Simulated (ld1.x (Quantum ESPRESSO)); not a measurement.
PBE ultrasoft dataset for Fr (Z = 87), scalar-relativistic all-electron reference.

* Element: francium (Fr)
* Generator: ld1.x (Quantum ESPRESSO) 7.5
* Type: ultrasoft
* Functional: PBE
* Relativity: scalar-relativistic
* Frozen core: [Xe] 4f14 5d10
* Valence charge: 9
* Reference configuration: 6s2 6p6 7s1 7p0
* Partial waves: 6s (bound): rcut 2.80, rcutus 3.15 bohr; 7s (bound): rcut 2.80, rcutus 3.15 bohr; 6p (bound): rcut 2.95, rcutus 3.90 bohr; 7p (bound, empty): rcut 2.95, rcutus 3.90 bohr; 6d channel at 0.1 Ry: rcut 2.85, rcutus 3.55 bohr; 6d channel at 0.75 Ry: rcut 2.85, rcutus 3.55 bohr
* Local potential: all-electron potential smoothed inside 3.00 bohr (lloc = -1)
* Core correction: none
* Augmentation charge: PSQ, inside the norm-conserving radii

(1) Does this generation succeed?

Answers

(1) No. ld1.x (Quantum ESPRESSO) 7.5 stopped with "chargeps: negative rho": the spherical valence density built from the smooth waves and the augmentation charge turned negative at some radius.

Cost: the run behind this lasted 0.14 s of wall time on one thread (processor not recorded).
